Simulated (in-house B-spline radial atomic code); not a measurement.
Ionisation energies along the 94-electron series, configuration 1s2 2s2 2p6 3s2 3p6 3d10 4s2 4p6 4d10 4f14 5s2 5p6 5d10 5f5/2(6) 5f7/2(2) 6s2 6p6, as differences of self-consistent energies. Dirac energy differences include first-order Breit, QED and recoil terms. NIST's values go from ground level to ground level; the uncertainty of those that are theory runs from under 0.1 % in few-electron ions to several per cent in heavy many-electron ones. Computed with a B-spline radial code for spherical atoms: Dirac-Hartree-Fock, jj configuration that fills j = l - 1/2 first, finite nuclei.

For ions that NIST doesn't list, the configuration is carried over from the isoelectronic series.

A number in brackets counts the electrons of a j subshell.

| ion | configuration after | ionisation energy (eV) | IE/(q+1)² (eV) | Breit and QED recoil part (eV) | tabulated value (eV) | tabulated kind | computed minus tabulated (eV) |
| --- | --- | --- | --- | --- | --- | --- | --- |
| Hs14+ | [Rn] 5f5/2(6) 5f7/2(1) | 312.8 | 1.3904 | 0.33136 | 314 | tabulated theory | -1.2 |
| Mt15+ | [Rn] 5f5/2(6) 5f7/2(1) | 346.0 | 1.3514 | 0.33931 | 346 | tabulated theory | 0.0 |
| Ds16+ | [Rn] 5f5/2(6) 5f7/2(1) | 380.3 | 1.3159 | 0.34637 | 380 | tabulated theory | 0.3 |
| Rg17+ | [Rn] 5f5/2(6) 5f7/2(1) | 415.8 | 1.2833 | 0.35255 | - | - | - |
| Cn18+ | [Rn] 5f5/2(6) 5f7/2(1) | 452.5 | 1.2534 | 0.35777 | - | - | - |
| Fl20+ | [Rn] 5f5/2(6) 5f7/2(1) | 529.3 | 1.2003 | 0.36529 | - | - | - |
| Mc21+ | [Rn] 5f5/2(6) 5f7/2(1) | 569.5 | 1.1766 | 0.36753 | - | - | - |
| Lv22+ | [Rn] 5f5/2(6) 5f7/2(1) | 610.7 | 1.1545 | 0.36867 | - | - | - |
| Ts23+ | [Rn] 5f5/2(6) 5f7/2(1) | 653.2 | 1.134 | 0.36868 | - | - | - |
| Og24+ | [Rn] 5f5/2(6) 5f7/2(1) | 696.7 | 1.1147 | 0.36752 | - | - | - |

Cost: 20 timed runs behind this needed 0.96 to 1.6 s of wall time each (median 1.4 s), on one thread (processor not recorded).
